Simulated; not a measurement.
The numbers below are computed, except where a source is named.
Exchange energies: the exact (Fock) value of the Kohn-Sham orbitals and density-functional approximations, in hartree. Species: Be [He] 2s2; N3+ [He] 2s2; Mg [Ne] 3s2; Am+ [Rn] 5f7 7s1. Level of theory: non-relativistic Kohn-Sham, LDA (Slater exchange, Perdew-Wang correlation), spin-polarised, spherical densities, point nucleus (a radial shooting solver on a logarithmic mesh with Libxc functionals). Every spin shell is full or empty, so the densities are truly spherical. Functionals are evaluated on that one density, not self-consistently.

functional,Be,N3+,Mg,Am+
exact,-2.63650,-5.09970,-15.9138,-454.573
LDA,-2.2903,-4.4501,-14.563,-438.63
PBE,-2.6111,-5.0522,-15.860,-453.10
PBEsol,-2.4951,-4.8330,-15.349,-447.00
revPBE,-2.6449,-5.1136,-15.939,-453.43
RPBE,-2.6546,-5.1307,-15.968,-453.57
OPTX,-2.6375,-5.0991,-15.928,-464.13
EV93,-2.7650,-5.3329,-16.221,-452.09
TPSS,-2.6496,-5.1261,-15.990,-452.48
MS2,-2.6526,-5.1288,-15.973,-451.55
TASK,-2.5810,-4.9525,-15.451,-446.84
MVS,-2.6277,-5.0693,-15.898,-454.75

Timing: 4 timed runs behind this took 0.05 to 0.23 s of wall time each, on one thread (processor not recorded).
